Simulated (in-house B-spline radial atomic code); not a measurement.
**Removing one electron from Np75+**

Closed shell [Ne] 3s2 3p6. Computed with an all-electron radial atomic-structure program (B-spline basis): Koopmans values of Dirac-Hartree-Fock plus a diagonal self-energy, in second order or with its direct term screened (direct RPA, with the hole-particle interaction, or full time-dependent Hartree-Fock), linearised in energy; no-pair Dirac-Coulomb Hamiltonian, finite nucleus. Shifts add to the Koopmans value (the ΔSCF shift is orbital relaxation alone); the final value takes TDHF screening with Breit and QED.

Command:
```bash
python run_mb.py task.json out
```
Settings (nuclear radius in fm, box in bohr, cutoff in hartree):
```
basis_form          2
Z                   93
core_configuration  [Ne] 3s2 3p6
rms_radius          5.74355
mass_number         237
speed_of_light      137.036
box_radius          1.921
lmax                7
intervals           55
virtual_cutoff      34596.0
```

Cost of the run: 4.5 s on 1 thread of AMD EPYC 9R45 96-Core Processor (shared host).

Energies in eV:

```csv
subshell,Koopmans,ΔSCF shift,second order,direct RPA,hole-particle,TDHF,Breit + QED,final
3p3/2,9985.18,-1.100,?,?,?,?,?,?
```

**Question.** What does the self-energy do to 3p3/2?

**Answer.** It shifts the removal energy by 2.138 eV in second order, 1.687 with direct RPA, 1.930 with the hole-particle term and 2.018 with TDHF screening (quasi-particle weight 0.997); Breit and QED add -14.593 eV. The final value is 9972.60 eV, against 9970 ± 100 eV (NIST, tabulated theory).
